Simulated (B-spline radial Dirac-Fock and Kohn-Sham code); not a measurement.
# X-ray form factors of seaborgium in several charge states

Method: configuration-average Dirac-Fock orbitals. Computed with a radial atomic solver.

Configurations: Sg⁹⁶⁺ [He] 2s2 2p6; Sg⁹⁹⁺ [He] 2s2 2p3; Sg¹⁰⁰⁺ [He] 2s2 2p2; Sg¹⁰²⁺ [He] 2s2; Sg¹⁰⁴⁺ 1s2; Sg¹⁰⁵⁺ 1s1. The first column is f₀ of Sg⁹⁶⁺, the others are differences from it.

```
s (Å⁻¹)   Sg⁹⁶⁺  Δ Sg⁹⁹⁺  Δ Sg¹⁰⁰⁺  Δ Sg¹⁰²⁺  Δ Sg¹⁰⁴⁺  Δ Sg¹⁰⁵⁺
      0  10.000   -3.000    -4.000    -6.000    -8.000    -9.000
    0.1   9.999   -2.999    -3.999    -5.999    -7.999    -8.999
    0.2   9.994   -2.998    -3.997    -5.996    -7.995    -8.995
    0.3   9.988   -2.995    -3.994    -5.991    -7.988    -8.988
    0.4   9.978   -2.992    -3.989    -5.984    -7.978    -8.978
    0.5   9.965   -2.987    -3.983    -5.974    -7.966    -8.966
    0.7   9.932   -2.974    -3.966    -5.950    -7.934    -8.933
    0.9   9.889   -2.958    -3.944    -5.918    -7.891    -8.890
    1.1   9.834   -2.937    -3.917    -5.878    -7.837    -8.836
    1.4   9.733   -2.899    -3.866    -5.803    -7.738    -8.736
```
